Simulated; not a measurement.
CH9BSSi2 (`BC([SiH3])S[SiH3]`). Total charge 0; spin multiplicity 1. The geometry is a stationary point of PBE0-D4/def2-TZVP. It is one conformer, not always the lowest.

```xyz
14

B    -0.853   -1.023    1.813
C    -0.083   -0.472    0.611
Si   -0.337    1.413    0.843
S    -0.773   -0.917   -1.018
Si    0.862   -0.478   -2.311
H    -0.331   -0.997    2.890
H    -1.987   -1.383    1.706
H     0.998   -0.637    0.667
H     0.370    1.896    2.059
H    -1.787    1.702    0.962
H     0.217    2.094   -0.351
H     2.081   -1.183   -1.833
H     1.171    0.973   -2.398
H     0.451   -0.989   -3.641
```

Q: What is the dipole moment at B3LYP/def2-TZVPP? (Best estimate.)

A: the program gave: 1.38 D, with components (1.26, 0.55, 0.07) D in this frame, pointing from negative to positive charge.

Q: And with PBE, r2SCAN, ωB97M-V? (Best estimate.)

A: the program gave: PBE 1.37 D, r2SCAN 1.41 D, ωB97M-V 1.39 D.

Q: Give the Mulliken charges with B3LYP, r2SCAN, PBE in def2-TZVPP. (An estimate is asked.)

A: Computed: 
```
atom  B3LYP  r2SCAN    PBE
  B1  -0.17   -0.10  -0.16
  C2  -0.04   -0.02   0.01
 Si3   0.23    0.24   0.16
  S4  -0.20   -0.22  -0.17
 Si5   0.28    0.30   0.21
  H6   0.05    0.02   0.03
  H7   0.05    0.02   0.03
  H8   0.12    0.10   0.12
  H9  -0.06   -0.06  -0.05
 H10  -0.04   -0.05  -0.03
 H11  -0.05   -0.05  -0.03
 H12  -0.06   -0.07  -0.05
 H13  -0.06   -0.06  -0.04
 H14  -0.05   -0.06  -0.04
```

B3LYP here is the variant with VWN-RPA as its local correlation; programs differ in this.

Wall-clock times of runs on this molecule (14 atoms): PBE0-D4/def2-TZVPP single point, 6.5 s; wB97M-V/def2-TZVPP single point, 22 s; PBE0-D4/def2-TZVP relaxation, 84 s. They ran on 4 threads of Arm Neoverse V1. The hosts were shared, so the times are rough. The program was a development build.
